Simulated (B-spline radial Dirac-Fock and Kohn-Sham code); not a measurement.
**EELS cross sections of the Al L2 edge**

System: atomic aluminum, [Ne] 3s2 3p1. The computed values come from a radial atomic solver: the first Born approximation with generalised oscillator strengths from a Dirac-Hartree-Slater potential (longitudinal and transverse terms; continuum final states only, so no white lines or fine structure). The edge is taken at 72.90 eV (tabulated value).

Edge shape dσ/dE in barn per eV:

| E − edge (eV) | 80 kV, 20 mrad | 100 kV, 5 mrad | 300 kV, 20 mrad |
| --- | --- | --- | --- |
| 1 | 550 | 332 | 288 |
| 3 | 754 | 466 | 392 |
| 6 | 991 | 617 | 513 |
| 10 | 1130 | 701 | 586 |
| 15 | 1140 | 699 | 595 |
| 20 | 1100 | 662 | 575 |
| 30 | 981 | 573 | 519 |
| 40 | 850 | 483 | 457 |
| 50 | 716 | 396 | 390 |
| 65 | 534 | 285 | 299 |
| 80 | 398 | 204 | 229 |
| 100 | 273 | 135 | 163 |
| 125 | 176 | 82.7 | 110 |
| 150 | 117 | 52.5 | 76.6 |
| 200 | 56.2 | 23.4 | 40.0 |
| 250 | 29.6 | 11.5 | 22.5 |
| 300 | 16.7 | 6.13 | 13.4 |

For the first setting the maximum lies 15 eV above the edge. The intensity 300 eV above the edge is 1.5 % of the maximum.
